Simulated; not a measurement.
A set of 12 reactions (redistribution), with CCSD(T)/CBS values in kJ/mol:

| reaction | ΔE |
| --- | --- |
| `C[S][AlH][CH2]F` + `C[O][SnH]([F])[Cl]` → `F[CH2][AlH][F]` + `C[O][SnH]([Cl])[S]C` | -80.7 |
| `C[CH2][Al]([NH2])[F]` + `C[Si]SC` → `C[S][Al]([NH2])[F]` + `CC[Si]C` | 27.9 |
| `CCB(F)S` + `O[SiH](O)[SiH2][SiH3]` → `FB(S)[SiH2][SiH3]` + `CC[SiH](O)O` | 14.5 |
| `[F][Ga-]1([Cl])[O]C=CC=[O+]1` + `[CH3][Al]([OH])[F]` → `[F][Ga]([F])[Cl]` + `[CH3][Al-]1([OH])[O]C=CC=[O+]1` | 40.5 |
| `O[SiH2]C(F)[TeH]` + `[OH][GeH2][O][SiH3]` → `FC([SiH3])[TeH]` + `[OH][GeH]([OH])[O][SiH3]` | 44.5 |
| `C[B]([GeH3])[SeH]` + `C[SiH2][SiH2][AlH2]` → `C[B]([AlH2])[GeH3]` + `C[SiH2][SiH2][SeH]` | 72.6 |
| `[NH2][Y]([OH])[F]` + `[OH][In]([F])[Br]` → `[OH][Y]([OH])[F]` + `[NH2][In]([F])[Br]` | -68.0 |
| `[CH3][In]([NH2])[CH]=O` + `[Cl][GeH2][Br]` → `[CH3][In]([NH2])[Br]` + `O=[CH][GeH2][Cl]` | -79.0 |
| `[F][In]([F])[F]` + `[SH][K]` → `[F][In]([F])[SH]` + `[F][K]` | -66.2 |
| `N[SiH2][GaH2]` + `O[PH][InH2]` → `OP[SiH2][GaH2]` + `[NH2][InH2]` | -3.4 |
| `NB(F)Br` + `[SH][SnH2][Cl]` → `NB(F)S` + `[Cl][SnH2][Br]` | -22.1 |
| `OB(Br)Br` + `C[O][In]([Cl])[Br]` → `COB(Br)Br` + `[OH][In]([Cl])[Br]` | -12.1 |

Calculated with an electronic-structure code (gas phase, PBE0-D4/def2-TZVP geometries, no zero-point term in ΔE). CCSD(T)/CBS is the MP2 limit (def2-TZVPP, def2-QZVPP) plus CCSD(T) − MP2 in def2-TZVPP, frozen cores. This one scheme is used for every species. Functionals use def2-TZVPP. Elements past krypton have def2 core potentials. For Br, Ga, Ge, In, K, Se, Sn, Te, Y outer-core shells are correlated without core-valence functions, which leaves a few kJ/mol of doubt a bond. Scalar relativity is left out up to krypton. One conformer a species, not always the lowest. Close contacts that the SMILES don't draw, and that count in the energies: Ga···O 2.19 Å in `OP[SiH2][GaH2]`.

Q: Give the mean, mean absolute and largest difference (level minus CCSD(T)/CBS, kJ/mol) for: PBE-D4, r2SCAN-D4, PBE0-D4, ωB97M-V, B2PLYP, PBE, HF/def2-TZVPP, MP2/def2-TZVPP, SCS-MP2/def2-TZVPP, CCSD(T)/def2-TZVPP, MP2/def2-QZVPP, SCS-MP2/def2-QZVPP, HF/CBS(def2), MP2/CBS(def2). (Estimate.)

A: Computed: 
```csv
level,mean,mean absolute,largest
PBE-D4,2.8,5.9,12.6
r2SCAN-D4,1.8,3.6,-8.6
PBE0-D4,1.7,3.7,-7.8
ωB97M-V,0.5,3.0,-7.5
B2PLYP,1.6,2.6,9.7
PBE,3.7,6.7,14.0
HF/def2-TZVPP,1.9,9.9,34.0
MP2/def2-TZVPP,0.2,2.6,6.1
SCS-MP2/def2-TZVPP,0.6,2.0,5.7
CCSD(T)/def2-TZVPP,1.4,2.6,7.8
MP2/def2-QZVPP,-0.6,2.1,-6.8
SCS-MP2/def2-QZVPP,-0.1,1.6,5.1
HF/CBS(def2),1.9,10.4,36.4
MP2/CBS(def2),-1.2,2.6,-7.5
```

The largest T1 diagnostic in the set is 0.018, for `[F][In]([F])[F]` (customary mark 0.02).

CCSD(T)/CBS is a level of theory with its own doubt, and the functionals carry their triple-zeta basis error, so these figures describe this set and don't rank the functionals.

Wall times of runs on species here (2 to 15 atoms): PBE-D4/def2-TZVPP single point (48 runs), 0.4 to 15 s each on 2 to 4 threads, plus one NVIDIA H100 GPU for 3 of the runs; B97M-V/def2-TZVPP single point (35 runs), 1.4 to 19 s each on 2 to 4 threads, plus one NVIDIA H100 GPU for 2 of the runs; MP2/def2-QZVPP single point (42 runs), 4.2 to 43 s each on 2 to 4 threads, plus one NVIDIA H100 GPU for 6 of the runs; PBE0-D4/def2-TZVP vibrational analysis (35 runs), 3.5 s to 4.3 min each on 2 to 4 threads, plus one NVIDIA H100 GPU for 4 of the runs. They ran on various AMD EPYC, Arm Neoverse and Intel Xeon processors (where recorded). Some hosts and some GPUs were shared with other jobs. The program was a development build.
